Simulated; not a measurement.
## From B to Ga: the dipole moment

One atom is swapped for its congeners: C2H6BN `[BH3-][N+]#CC`; C2H6AlN `CC#[N+][AlH3-]`; C2H6GaN `CC#[N+][GaH3-]`. All are singlets with charge 0.

Shapes, held fixed at every level: PBE0-D4/def2-TZVP. Programs: an electronic-structure code. Values in D.

**Question.** How should the dipole moment change along the series?

**Answer.** At wB97M-V/def2-TZVPP the dipole moment isn't monotonic: it is largest for Al and smallest for B (8.53 and 7.59 D). Every level shows the same order. Relativity is left out for Ga unless named.

```csv
level,C2H6BN,C2H6AlN,C2H6GaN
PBE-D4/def2-TZVPP,6.90,8.09,7.40
r2SCAN-D4/def2-TZVPP,7.15,8.38,7.62
B3LYP-D4/def2-TZVPP,7.27,8.35,7.57
wB97M-V/def2-TZVPP,7.59,8.53,7.70
```

Time and hardware: 12 timed runs behind this took 2.4 to 20 s of wall time each (median 6.3 s), on 2 to 4 threads of AMD EPYC 7R13 (where recorded). Some shared hosts; development build.
